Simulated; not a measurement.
The numbers below are computed, except where a source is named.
Bh+, 106 electrons, occupied as [Rn] 5f14 6d4 7s2. Level of theory: scalar-relativistic Kohn-Sham, Slater X-alpha with alpha = 1.015, spin-polarised, spherical densities, point nucleus; open shells are filled with parallel spins first (spin-orbit coupling, left out, can overturn this in heavy ions) (a radial shooting solver on a logarithmic mesh with Libxc functionals).

Normalised radial functions P(r) = r R(r), r in bohr:

```
   r/bohr * 5f up, o 6d down (the largest magnitude, 1.14, reaches the edge; | marks zero, & curves that meet)
 0.001197                             &
 0.001903                             &
 0.003027                             &
 0.004852                             &
 0.007717                             &
  0.01227                             &
  0.01968                             *o
   0.0313                             * o
  0.04977                             | * o
   0.0798                             |   o *
   0.1269                             o            *
   0.2018                       o     |               *
   0.3236                             &
   0.5146     *                       |        o
   0.8185  *                        o |
    1.312           o    *            |
    2.087             o            *  |
    3.319                      o      *
    5.321                            o*
    8.463                             &
```

5f up: eigenvalue -56.159 eV, 1 radial node at r = 0.322 bohr, <r> = 0.809 bohr, 90 % of the charge inside 1.24 bohr. 6d down (empty): eigenvalue -13.993 eV, 3 radial nodes at r = 0.125, 0.321, 0.770 bohr, <r> = 1.95 bohr, 90 % of the charge inside 2.98 bohr.

The run behind this took 0.59 s (wall time) on one thread (processor not recorded).
